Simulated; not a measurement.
Initial-state core-level shifts of the nobelium ion No+ when its valence configuration changes from [Rn] 5f14 7s1. Method: Dirac Kohn-Sham, PBEsol, spin-unpolarised, spherical densities, point nucleus; open shells are shared between the two j in proportion to 2j + 1; computed with a radial shooting solver on a logarithmic mesh with Libxc functionals. Shifts are changes of the shell-averaged eigenvalues in eV (positive: less bound).

valence	3s	3p	5p	6p
5f13 7s2	-7.476	-7.475	-7.298	-4.565
5f12 7s1 7p2	-19.181	-19.178	-18.677	-12.560
5f13 6d1 7s1	-6.294	-6.294	-6.098	-3.396
5f12 6d2 7s1	-12.845	-12.843	-12.323	-6.518
5f14 6d0.5 7s0.5	+0.380	+0.380	+0.392	+0.405
5f11 6d3 7s1	-19.676	-19.671	-18.693	-9.464
5f13 6d2	-5.293	-5.292	-5.077	-2.390
5f10 6d3 7s1 7p1	-30.165	-30.156	-28.570	-15.441
5f14 6d1	+0.709	+0.709	+0.732	+0.759

Cost: 10 timed runs behind this took 0.3 to 0.33 s of wall time each (median 0.32 s), on one thread (processor not recorded).
